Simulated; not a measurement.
Results of a calculation; reference values are marked as such.
Mn24+, 1 electrons, occupied as 2p1 (not the ground configuration).

Code: a radial shooting solver on a logarithmic mesh with Libxc functionals. Model: Dirac Kohn-Sham, PBE, spin-unpolarised, spherical densities, finite nucleus; open shells are shared between the two j in proportion to 2j + 1; Fermi nuclear charge, rms radius 3.7057 fm.

Energy parts (hartree):
total: -78.07578
kinetic: 78.82248
electron-nucleus: -157.33108
Hartree: 2.27968
exchange-correlation: -1.84686

Orbitals (lengths in bohr, moments of r in powers of bohr; <r^-3> diverges for s and p1/2):
orbital      occ.  eigenvalue (hartree)  <1/r>  <r^-3>     <r^4>
2p1/2    0.333333             -76.74208  6.364       -  0.004180
2p3/2    0.666667             -76.08605  6.258   657.3  0.004332

The highest occupied level is 2p3/2 at -2070.4 eV. The electron density at the nucleus is 1.664 e/bohr^3. The density falls to 0.001 e/bohr^3 at r = 0.66 bohr.

Timing: the run behind this took 0.04 s (wall time) on one thread (processor not recorded).
